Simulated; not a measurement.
No2.2+, 99.8 electrons, occupied as [Xe] 4f14 5d10 5f14 6s(up 1, down 0.8) 6p6 (fractional occupations, a model configuration). Calculated with a radial shooting solver on a logarithmic mesh with Libxc functionals: scalar-relativistic Kohn-Sham, r2SCAN, spin-polarised, spherical densities, finite nucleus; meta-GGA in the generalised Kohn-Sham scheme; Fermi nuclear charge, rms radius 5.9 fm (estimated from 0.836 A^(1/3) + 0.57 fm).

Normalised radial functions P(r) = r R(r), r in bohr:

```
   r/bohr * 5d down, o 5f up (the largest magnitude, 1.33, reaches the edge; | marks zero, & curves that meet)
0.0004904                             &
0.0006594                             &
0.0008795                             &
 0.001182                             &
 0.001577                             &
  0.00212                             &
 0.002828                             &
 0.003802                             &
 0.005112                             &
 0.006818                             &
 0.009167                             &
  0.01223                             o*
  0.01644                             o*
  0.02192                             o *
  0.02948                             o   *
  0.03963                             |o     *
  0.05286                             |o        *
  0.07106                             |  o       *
  0.09478                             |    o    *
   0.1274                             | *     o
     0.17                    *        |          o
   0.2285             *               |          o
   0.3072                   *         |    o
   0.4098                        o    |        *
   0.5509             o               |                        *
   0.7348        o                    |                          *
   0.9879         o                   |                *
    1.318               o             |      *
    1.771                    o        | *
    2.382                         o   *
    3.177                           o *
    4.271                             &
```

5d down: eigenvalue -167.46 eV, 2 radial nodes at r = 0.136, 0.362 bohr, <r> = 0.717 bohr, 90 % of the charge inside 1.04 bohr. 5f up: eigenvalue -23.960 eV, 1 radial node at r = 0.357 bohr, <r> = 1.04 bohr, 90 % of the charge inside 1.66 bohr.

The run behind this took 0.26 s on one thread (processor not recorded).
